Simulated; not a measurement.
Program: an electronic-structure code. Geometries: PBE0-D4/def2-TZVP. ΔE: electronic, gas phase. CCSD(T)/CBS adds triple-zeta CCSD(T) − MP2 to the extrapolated MP2 energy (def2 sets, frozen cores). Elements past krypton have def2 core potentials. For In, Se outer-core shells are correlated without core-valence functions, which leaves a few kJ/mol of doubt a bond. Scalar relativity is left out up to krypton. Each species was taken in one conformer, which may not be the lowest.

Reaction (formal exchange of groups at the Se–In bond): `[F][In]([F])[SeH]` + `CSC` → `CSC[SeH]` + `[F][InH][F]`

```tsv
species	MP2/def2-QZVPP energy (Eh)
`[F][In]([F])[SeH]`	-2790.35950
`CSC`	-477.39113
`CSC[SeH]`	-2877.84757
`[F][InH][F]`	-389.84876
```

Problem. Work out ΔE.

Solution. ΔE = (-2877.84757) + (-389.84876) − (-2790.35950) − (-477.39113) = 0.05430 Eh = +142.6 kJ/mol. CCSD(T)/CBS gives +143.5 kJ/mol.

Largest T1 diagnostic among the species: 0.017.

From PBE to PBE0 (25 % exact exchange), in def2-TZVPP and without D4, ΔE moves by +5.0 kJ/mol. The D4 term adds −7.0 kJ/mol with B3LYP and −3.6 kJ/mol with PBE0; it sums over pairs of atoms, weighted by their polarisabilities, and B3LYP, whose exchange is more repulsive, gets the larger term.

B3LYP here is the variant with VWN-RPA as its local correlation; programs differ in this.

Wall-clock times of runs on species here (4 to 10 atoms): PBE0-D4/def2-TZVPP single point (4 runs), 2 to 3.3 s each on 2 to 4 threads; PBE0-D4/def2-TZVP vibrational analysis (3 runs), 33 to 89 s each on 2 threads. They ran on AMD EPYC 7R13 or Arm Neoverse V1 (where recorded). Some hosts were shared, so the times are rough. The program was a development build.
